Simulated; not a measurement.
One composition, many first guesses: ClH5OSi2. Multiplicity 1 throughout.

Each start was first relaxed at a cheaper level, as named. Atoms are numbered as in the pre-relaxed start A:

```xyz
9

Si     0.7866    -0.5275    -0.0090
Si    -1.4222     0.2486    -0.0903
Cl    -1.5605     1.8762    -1.3518
O      1.6880     0.6420     0.7269
H      1.2785    -0.8148    -1.3866
H      0.8225    -1.8117     0.7518
H     -2.3126    -0.8148    -0.6251
H     -1.9205     0.6646     1.2449
H      2.6403     0.5373     0.7391
```
Charge 0, spin multiplicity 1.

The numbers are results of frozen-core MP2/def2-TZVP, restricted as run, not measurements.

```csv
,start,first stationary point,final structure,point group,ΔE (kcal/mol)
A,O[SiH2][SiH2]Cl; pre-relaxed with PBE0/def2-TZVP,minimum,same bonds,C1,35.0
B,[SiH3]O[SiH2]Cl; pre-relaxed with PBE0/def2-TZVP,minimum,same bonds,C1,0.0
C,O[Si@@H]([SiH3])Cl; pre-relaxed with PBE0/def2-TZVP,minimum,same bonds,C1,29.5
```

ΔE is the electronic energy of the final structure above the lowest one found. Bonds are judged by distance (1.2 times the sum of covalent radii, 1.32 for bridging hydrogen, 1.5 where pieces are held stiffly; atoms across a flat four-ring of two O, N, S or halogen bridges, and doubly bridged s-block atoms, are not joined). A few starts can't show that the lowest structure is among them. Each isomer stands in the conformation that its start led to.
